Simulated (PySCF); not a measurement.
## A series of derivatives of C=C1CC(C)C1

Parent skeleton `[CH2:1]=[C:2]1[CH2:3][CH:4]([CH3:5])[CH2:6]1`; one hydrogen on atom 1 is replaced by X. Hydrogens on one atom are averaged.

One computed conformer, one averaged value for each set of equivalent atoms, isolated molecule, relativity neglected. Shieldings: GIAO PBE0/pcSseg-1; coordinates at the GFN2-xTB level; PySCF.

δ = σ(ref) − σ, references computed at the same level: ¹³C (σref 186.93), ¹H (σref 31.72) vs TMS.

Parent (X = H): C1 115.3, C2 154.2, C3 39.1, C4 25.1, C5 24.7, C6 39.1, H(C1) 5.25, H(C3) 2.63, H(C4) 2.30 ppm. Effects are Δδ = δ(X) − δ(H), positive for deshielding.

Known members:
| X | C1 | C2 | C3 | C4 | C5 | C6 | H(C1) | H(C3) | H(C4) |
| --- | --- | --- | --- | --- | --- | --- | --- | --- | --- |
| CHCl2 | +18.3 | -5.9 | -3.7 | +0.5 | -0.2 | -1.0 | +0.54 | -0.02 | +0.10 |
| CH2F | +12.9 | -5.8 | +0.0 | +1.5 | -0.1 | -2.4 | +0.65 | +0.02 | +0.13 |
| NHCOCH3 | +10.0 | -38.4 | -5.6 | +1.0 | +0.0 | -3.1 | +1.76 | -0.23 | +0.13 |
| CH2OCH3 | +13.4 | -3.7 | -0.6 | +0.7 | +0.1 | -2.3 | +0.31 | +0.05 | +0.06 |
| OCOCH3 | +22.3 | -28.7 | -4.7 | +1.0 | -0.2 | -4.4 | +2.43 | +0.07 | +0.07 |

Four more derivatives gave (Δδ, ppm):
```json
{"compound": "1", "C1": "+32.0", "C2": "-37.7", "C3": "-4.1", "C4": "+1.5", "C5": "+0.1", "C6": "-4.0", "H(C1)": "+0.78", "H(C3)": "-0.04", "H(C4)": "+0.03"}
{"compound": "2", "C1": "+20.1", "C2": "-8.3", "C3": "+1.3", "C4": "+1.3", "C5": "-0.1", "C6": "+1.0", "H(C1)": "+0.90", "H(C3)": "+0.08", "H(C4)": "+0.08"}
{"compound": "3", "C1": "+19.6", "C2": "-13.3", "C3": "-3.1", "C4": "+0.0", "C5": "+0.1", "C6": "-1.0", "H(C1)": "+0.30", "H(C3)": "-0.06", "H(C4)": "-0.01"}
{"compound": "4", "C1": "+5.7", "C2": "-2.6", "C3": "-0.8", "C4": "+0.1", "C5": "-0.2", "C6": "-3.3", "H(C1)": "+0.26", "H(C3)": "+0.07", "H(C4)": "+0.09"}
```

Problem. Their substituents are C2H5, CH2CN, OiPr, isopropenyl. Which is which?

Solution. 1: X = OiPr (CC1CC(=COC(C)C)C1); 2: X = isopropenyl (C=C(C)C=C1CC(C)C1); 3: X = C2H5 (CCC=C1CC(C)C1); 4: X = CH2CN (CC1CC(=CCC#N)C1).

Timing: 10 timed runs behind this (PBE0/pcSseg-1 NMR shielding; inputs of 16 to 26 atoms) needed 15 to 99 s of wall time each (median 71 s), on one thread of Arm Neoverse N1 (where recorded). Some hosts were shared with other jobs.
